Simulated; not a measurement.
The cluster GeC₅. Total charge 0; singlet. Geometry PBE-D4/def2-SVP, basis def2-TZVP.

```xyz
6

Ge    1.198   -1.363    0.939
C     0.569    0.527    1.006
C    -0.173    1.461    0.466
C    -0.837   -0.311   -1.258
C    -0.048   -1.120   -0.597
C    -0.709    0.807   -0.556
```

```
run  HOMO (eV)  LUMO (eV)
  A      -5.48      -4.83
  B      -5.67      -5.04
  C      -6.58      -4.14
  D      -5.89      -5.04
```

Another isomer (singlet) lies 0.63 eV lower at PBE0-D4/def2-TZVP; other spin states weren't run for this one.

The runs used BLYP, PBE, PBE0, r2SCAN. Estimate which is which.

A BLYP (0 % exact exchange); B PBE (0 % exact exchange); C PBE0 (25 % exact exchange); D r2SCAN (0 % exact exchange). Exact exchange lowers occupied and raises empty levels; among semilocal functionals meta-GGAs tend to open the gap a little, and such runs are hard to tell apart. The gap grows from 0.62 eV (PBE) to 2.45 eV (PBE0). The restricted singlet is unstable towards broken spin symmetry in Hartree–Fock (as tested in another run); at BLYP-D4/def2-TZVP, PBE-D4/def2-TZVP, PBE0-D4/def2-TZVP, r2SCAN-D4/def2-TZVP this wasn't settled.

Wall-clock times with 6 atoms in the input: BLYP-D4/def2-TZVP single point, 2 s; PBE-D4/def2-TZVP single point, 2.4 s; PBE0-D4/def2-TZVP single point, 3.7 s; r2SCAN-D4/def2-TZVP single point, 4.2 s. They ran on 4 threads of Arm Neoverse V1. This isn't a like-for-like benchmark. The hosts were shared with other jobs. The program was a development build.
